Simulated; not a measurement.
Reactions of CH7B2FSi, SMILES `B[SiH2]C(B)F`.

Computed with an electronic-structure code on PBE0-D4/def2-TZVP structures; ΔE is electronic, products minus reactants. CCSD(T)/CBS is the MP2 limit (def2-TZVPP, def2-QZVPP) plus CCSD(T) − MP2 in def2-TZVPP, frozen cores. This one scheme is used for every species, atoms too. DFT in def2-TZVPP. No spin–orbit coupling; open shells (•) take unrestricted orbitals. Spin–orbit coupling would lower the free atoms: a little for B, C, F, Si. For Ge, Se outer-core shells are correlated without core-valence functions, so the limit isn't a true one: a few kJ/mol of doubt a bond, and 10 to 20 or more in all where bonds break to atoms. Scalar relativity is left out up to krypton. One conformer a species, not always the lowest. Close contacts that the SMILES don't draw, and that count in the energies: F···B 1.87 Å in `B[SiH2]C(B)F`.

```tsv
reaction	PBE0-D4 (eV)	r2SCAN-D4 (eV)	ωB97X-V (eV)	CCSD(T)/CBS(def2) (eV)
`B[SiH2]C(B)F` + `C[SiH](O)F` → `BO[SiH](C)F` + `BC(F)[SiH3]`	-1.51	-1.52	-1.61	-1.61
`B[SiH2]C(B)F` → `BCB[SiH2]F`	-2.45	-2.45	-2.50	-2.62
`B[SiH2]C(B)F` + `B[O][GeH3]` → `BO[SiH2]B` + `B[CH](F)[GeH3]`	-0.45	-0.42	-0.46	-0.53
`B[SiH2]C(B)F` + SiH₄ → `BC(F)[SiH2][SiH3]` + BH₃	-0.14	-0.06	-0.13	-0.14
`B[SiH2]C(B)F` + H–F → `BC(F)[SiH2]F` + BH₃	-1.29	-1.39	-1.53	-1.48
`B[SiH2]C(B)F` + H₂ → `BC(F)[SiH3]` + BH₃	-0.23	-0.18	-0.36	-0.34
`B[SiH2]C(B)F` + `F[SiH2][SeH]` → `B[Se][SiH2]F` + `BC(F)[SiH3]`	-1.01	-1.00	-1.03	-1.10
`B[SiH2]C(B)F` + `F[SiH2]CS` → `BC(F)[SiH2]F` + `B[SiH2]CS`	0.18	0.23	0.11	0.12
`B[SiH2]C(B)F` → 2 B• + C• + F• + 7 H• + Si•	42.08	42.35	42.21	41.76
`B[SiH2]C(B)F` + `O=[CH][GeH3]` → `[BH2][GeH2][CH]=O` + `BC(F)[SiH3]`	-0.05	-0.05	-0.07	-0.13
```

Largest T1 diagnostic: 0.016, for `[BH2][GeH2][CH]=O`.

Wall times of runs on species here (2 to 13 atoms): PBE0-D4/def2-TZVPP single point (20 runs), 0.05 to 6 s each; r2SCAN-D4/def2-TZVPP single point (20 runs), 0.2 to 9.5 s each; PBE0-D4/def2-TZVP relaxation (20 runs), 0.15 s to 1.9 min each; PBE0-D4/def2-TZVP vibrational analysis (15 runs), 0.15 s to 3.8 min each. They ran on 2 to 4 threads of various AMD EPYC, Arm Neoverse and Intel Xeon processors (where recorded). Some hosts were shared, and the program was a development build.
